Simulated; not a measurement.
`C=C[Si](O)(O)C=C` + H₂ → `C=C[SiH](O)O` + `C=C`  (hydrogenolysis of the Si–C bond)

Program: an electronic-structure code. Geometries: PBE0-D4/def2-TZVP. ΔE: electronic, gas phase. CCSD(T)/CBS adds triple-zeta CCSD(T) − MP2 to the extrapolated MP2 energy (def2 sets, frozen cores). This one scheme is used for every species. DFT in def2-TZVPP. B3LYP here is the variant with VWN-RPA as its local correlation; programs differ in this. One conformer a species, not always the lowest.

| species | B3LYP-D4 energy (Eh) |
| --- | --- |
| `C=C[Si](O)(O)C=C` | -597.44198 |
| H₂ | -1.18011 |
| `C=C[SiH](O)O` | -519.99787 |
| `C=C` | -78.62841 |

(1) Work out ΔE.

Largest T1 diagnostic among the species: 0.012.

Answers

(1) ΔE = (-519.99787) + (-78.62841) − (-597.44198) − (-1.18011) = -0.00419 Eh = -2.6 kcal/mol. CCSD(T)/CBS gives -2.7 kcal/mol.

The D4 term adds +3.6 kcal/mol with B3LYP and +2.1 kcal/mol with PBE0; it sums over pairs of atoms, weighted by their polarisabilities, and B3LYP, whose exchange is more repulsive, gets the larger term. In def2-TZVPP, CCSD(T) changes the Hartree–Fock value by +6.4 kcal/mol (the triples alone add +1.4 kcal/mol) and MP2 changes it by +7.9 kcal/mol.

Wall-clock times of runs on species here: PBE0-D4/def2-TZVP relaxation (4 runs), 0.15 to 76 s each. They ran on 2 to 4 threads of AMD EPYC 7R13 or Arm Neoverse V2 (where recorded), plus one NVIDIA H100 GPU for one of the runs. Some shared hosts and GPUs; development build.
